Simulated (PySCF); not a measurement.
# A single-point calculation

Gd(CN)3 (singlet in the valence; each metal's 4f electrons, 7 of them, lie in its core potential, out of spins and levels). PySCF 2.14.0, RKS PBE, Gd lcecp-1-SVP with ECP53, C def2-SVP, N def2-SVP; non-relativistic Hamiltonian with scalar-relativistic core potentials where named; density fitting; no spin-orbit coupling. Purpose: finer grid at the relaxed geometry.

```python
mol = gto.M(atom='''
Gd    -0.00000     0.00000    -0.00000
C      2.37050     0.00000    -0.00000
N      3.55133     0.00000    -0.00000
C     -1.18525     2.05291    -0.00000
N     -1.77567     3.07554    -0.00000
C     -1.18525    -2.05292     0.00000
N     -1.77566    -3.07554     0.00000''',
    basis={'Gd': 'lcecp-1-SVP', 'C': 'def2-SVP', 'N': 'def2-SVP'},
    ecp={'Gd': 'lcecp-1-SVP'},
    charge=0, spin=0)
mf = dft.RKS(mol, xc='PBE')
mf.grids.atom_grid = (75, 302)  # f atoms: unpruned, at least (60, 302)
mf = mf.density_fit()  # fitting sets: Gd AutoAux, C def2-universal-JKFIT, N def2-universal-JKFIT
mf.conv_tol = 1e-09; mf.max_cycle = 55
mf.kernel(dm0)  # dm0: converged density of the relaxed state
mf.nuc_grad_method().kernel()
```

Run from Python with OMP_NUM_THREADS=2; the lines above give its settings. Where DIIS fails, smearing, a level shift and second-order steps follow.
It took 16 s on 2 threads of Arm Neoverse V1, on a shared host, with gradient, populations and further properties, from an already converged density.

(1) Where do the frontier levels lie, over both spins?

(2) What does the SCF print?

(3) What are the Mulliken charges and spins?

(4) What forces act on the atoms (eV/Å)?

An lcecp potential fixes the number of 4f electrons, so in runs with it no electron can move into or out of that shell.

Answers

(1) HOMO -8.09 eV, LUMO -4.47 eV. The 4f levels lie in the core potential and are missing.

(2) 
```
init E= -313.930416987182
cycle= 1 E= -313.930416986199  delta_E= 9.82e-10  |g|= 7.74e-05  |ddm|= 0.000102
cycle= 2 E= -313.930416966941  delta_E= 1.93e-08  |g|= 0.000298  |ddm|= 0.000237
cycle= 3 E= -313.9304169876  delta_E= -2.07e-08  |g|= 2.36e-06  |ddm|= 0.000188
cycle= 4 E= -313.930416987601  delta_E= -9.66e-13  |g|= 1.09e-06  |ddm|= 3.54e-06
Extra cycle  E= -313.930416987596  delta_E= 4.6e-12  |g|= 3.73e-06  |ddm|= 3.75e-06
converged SCF energy = -313.930416987596
```

(3) 
| atom | charge (e) | spin (e) |
| --- | --- | --- |
| Gd1 | 1.229 | 0.000 |
| C2 | -0.352 | 0.000 |
| N3 | -0.058 | 0.000 |
| C4 | -0.352 | 0.000 |
| N5 | -0.058 | 0.000 |
| C6 | -0.352 | 0.000 |
| N7 | -0.058 | 0.000 |
The spin of the 4f electrons in the core isn't counted.

(4) 
```
Gd  0.01 0.00 0.00
C   0.00 0.00 0.00
N   0.00 0.00 0.00
C   0.00 0.00 0.00
N   0.00 0.00 0.00
C   0.00 0.00 0.00
N   0.00 0.00 0.00
```
Forces carry noise of the integration grid, about 0.01 to 0.03 eV/Å.
